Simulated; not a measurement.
Mean radius of the outermost occupied orbital (bohr) across the periodic table, neutral atoms in their NIST ground configurations, period by period with the f blocks last; some elements are not shown. Calculated with a radial shooting solver on a logarithmic mesh with Libxc functionals: Dirac Kohn-Sham, PBE, spin-unpolarised, spherical densities, finite nucleus; open shells are shared between the two j in proportion to 2j + 1; Fermi nuclear charge, rms radius of each element as measured or else 0.836 A^(1/3) + 0.57 fm.

He 0.946(1s)
Li 3.91(2s)  Be 2.60(2s)  B 2.30(2p)  C 1.80(2p)  N 1.48(2p)  O 1.27(2p)  F 1.11(2p)  Ne 0.983(2p)
Mg 3.15(3s)  Al 3.45(3p)  Si 2.80(3p)  P 2.38(3p)  S 2.07(3p)  Cl 1.85(3p)  Ar 1.67(3p)
K 5.01(4s)  Ca 4.02(4s)  Sc 3.72(4s)  Ti 3.51(4s)  V 3.35(4s)  Cr 3.44(4s)  Mn 3.09(4s)  Fe 2.99(4s)  Co 2.89(4s)  Ni 2.81(4s)  Cu 2.94(4s)  Zn 2.65(4s)  Ga 3.45(4p)  Ge 2.92(4p)  As 2.57(4p)  Se 2.32(4p)  Br 2.12(4p)  Kr 1.96(4p)
Rb 5.25(5s)  Sr 4.33(5s)  Zr 3.73(5s)  Nb 3.73(5s)  Mo 3.60(5s)  Tc 3.30(5s)  Ru 3.39(5s)  Rh 3.31(5s)  Pd 1.61(4d)  Ag 3.17(5s)  Cd 2.90(5s)  In 3.81(5p)  Sn 3.30(5p)  Sb 2.97(5p)  Te 2.72(5p)  I 2.52(5p)  Xe 2.35(5p)
Cs 5.69(6s)  Ba 4.79(6s)  Lu 3.65(6s)  Hf 3.45(6s)  Ta 3.30(6s)  W 3.18(6s)  Re 3.07(6s)  Os 2.98(6s)  Ir 2.90(6s)  Pt 2.93(6s)  Au 2.87(6s)  Hg 2.70(6s)  Tl 4.05(6p)  Pb 3.54(6p)  Bi 3.20(6p)  Po 2.95(6p)  At 2.76(6p)  Rn 2.60(6p)
Fr 5.52(7s)  Ra 4.75(7s)  Lr 5.54(7p)  Rf 3.29(7s)  Db 3.13(7s)  Sg 3.00(7s)  Bh 2.89(7s)  Hs 2.79(7s)
La 4.42(6s)  Ce 4.35(6s)  Pr 4.50(6s)  Nd 4.44(6s)  Pm 4.38(6s)  Sm 4.32(6s)  Eu 4.27(6s)  Gd 3.99(6s)  Tb 4.16(6s)  Dy 4.12(6s)  Ho 4.07(6s)  Er 4.02(6s)  Tm 3.97(6s)  Yb 3.93(6s)
Ac 4.35(7s)  Th 4.07(7s)  Pa 4.14(7s)  U 4.07(7s)  Np 4.01(7s)  Pu 4.13(7s)  Am 4.08(7s)  Cm 3.83(7s)  Bk 3.99(7s)  Cf 3.94(7s)  Es 3.90(7s)  Fm 3.85(7s)  Md 3.81(7s)  No 3.77(7s)

Timing: 105 timed runs behind this needed 0.03 to 3.2 s of wall time each (median 0.14 s), on one thread (processor not recorded).
